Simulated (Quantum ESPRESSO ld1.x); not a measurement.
Species: the lawrencium ion Lr4+. Configuration: [Rn] 5f13. All-electron calculation, Dirac Kohn-Sham, revPBE, spin-unpolarised, spherical densities, point nucleus; open shells fill j = l - 1/2 first. Program: ld1.x of Quantum ESPRESSO 7.5.

Normalised radial functions P(r) = r R(r) (large component), r in bohr:

r           5d3/2    6s1/2
0.00209    0.0007   0.1429
0.003245   0.0019   0.1585
0.005038   0.0052   0.1533
0.007823   0.0141   0.1073
0.01205    0.0375   0.0058
0.01871    0.0965  -0.1400
0.02905    0.2247  -0.2323
0.04475    0.4297  -0.1093
0.06948    0.5885   0.2238
0.1079     0.3215   0.2573
0.1675    -0.4901  -0.2997
0.258     -0.7462  -0.2647
0.4006     0.4780   0.5869
0.6221     1.4226   0.0148
0.9582     0.8392  -1.0818
1.488      0.1688  -0.7806
2.31       0.0097  -0.1653
3.587      0.0001  -0.0085

5d3/2: eigenvalue -211.69 eV, 2 radial nodes at r = 0.131, 0.350 bohr, <r> = 0.686 bohr, 90 % of the charge inside 0.994 bohr. 6s1/2: eigenvalue -112.83 eV, 5 radial nodes at r = 0.0123, 0.0523, 0.135, 0.295, 0.625 bohr, <r> = 1.16 bohr, 90 % of the charge inside 1.64 bohr.

Timing: the run behind this took 1.1 s on one thread (processor not recorded).
